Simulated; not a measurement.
Exchange energies: the exact (Fock) value of the Kohn-Sham orbitals and density-functional approximations, as 100 (|E| - |E exact|)/|E exact|, negative where the magnitude is too small. Species: Xe3+ [Kr] 4d10 5s2 5p3; Rg [Rn] 5f14 6d10 7s1; K+ [Ar]; Sr2+ [Kr]. Calculated with a radial shooting solver on a logarithmic mesh with Libxc functionals: non-relativistic Kohn-Sham, LDA (Slater exchange, Perdew-Wang correlation), spin-polarised, spherical densities, point nucleus. Every spin shell is full or empty, so the densities are truly spherical. Functionals are evaluated on that one density, not self-consistently.

functional           Xe3+        Rg        K+      Sr2+
exact (hartree)  -178.066  -586.797  -32.4977  -101.574
LDA                 -4.72     -3.29     -7.49     -5.44
B88                 +0.02     +0.03     -0.02     +0.05
revPBE              -0.29     -0.28     -0.19     -0.25
OPTX                +1.31     +2.25     +0.12     +0.92
SOGGA               -2.22     -1.60     -3.37     -2.51
EV93                -0.34     -0.61     +0.88     -0.09
revTPSS             -0.93     -0.89     -0.54     -0.84
SCAN                +0.15     -0.05     +0.30     +0.25
r2SCAN              -0.13     -0.27     +0.02     -0.03
MS2                 -0.61     -0.70     +0.01     -0.46

Run times: 4 timed runs behind this needed 0.14 to 0.36 s of wall time each, on one thread (processor not recorded).
